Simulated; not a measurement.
Start from `NBNC=O` and change one atom or group to get `NBN`.

PBE0-D4/def2-TZVP geometries, multiplicity 1. Each molecule was computed in one conformer, which needn't be the lowest.

```
                                                                                  property  `NBNC=O`
ideal-gas entropy at 298 K and 1 bar (rigid rotor, harmonic PBE0-D4/def2-TZVP) / J/(mol·K)       312
                                                         HOMO energy (PBE/def2-TZVPP) / eV     -5.84
                                                        HOMO energy (PBE0/def2-TZVPP) / eV     -7.50
                                                         LUMO energy (PBE/def2-TZVPP) / eV     -1.22
                                                     HOMO energy (ωB97M-V/def2-TZVPP) / eV     -9.95
                                                       HOMO energy (B3LYP/def2-TZVPP) / eV     -7.25
```

Problem. Give the same properties after the change, and the shifts. (Estimate.)

Solution. The calculation gave: 
| property | `NBN` | shift |
| --- | --- | --- |
| ideal-gas entropy at 298 K and 1 bar (rigid rotor, harmonic PBE0-D4/def2-TZVP) / J/(mol·K) | 262 | -50 |
| HOMO energy (PBE/def2-TZVPP) / eV | -5.48 | 0.36 |
| HOMO energy (PBE0/def2-TZVPP) / eV | -6.88 | 0.62 |
| LUMO energy (PBE/def2-TZVPP) / eV | 0.29 | 1.51 |
| HOMO energy (ωB97M-V/def2-TZVPP) / eV | -9.24 | 0.71 |
| HOMO energy (B3LYP/def2-TZVPP) / eV | -6.64 | 0.61 |

With PBE0 the HOMO rises by 0.62 eV and the LUMO rises by 1.26 eV, so the gap widens by about 0.64 eV. PBE moves the HOMO by 0.36 eV and ωB97M-V by 0.71 eV. The zero-point energy changes by -28.7 kJ/mol with -6 modes.

B3LYP here is the variant with VWN-RPA as its local correlation; programs differ in this.

Positive LUMOs are unbound, so they and the gaps depend on the basis.

Wall-clock times of runs on species here (8 to 10 atoms): PBE0-D4/def2-TZVPP single point (2 runs), 2.4 to 5.5 s each; B97M-V/def2-TZVPP single point (2 runs), 5 to 20 s each; wB97M-V/def2-TZVPP single point (2 runs), 8 to 24 s each; PBE0-D4/def2-TZVP relaxation (2 runs), 13 to 46 s each; PBE0-D4/def2-TZVP vibrational analysis (2 runs), 71 s to 4.6 min each. They ran on 2 threads of Arm Neoverse N1 (where recorded). Some hosts were shared with other jobs. The program was a development build.
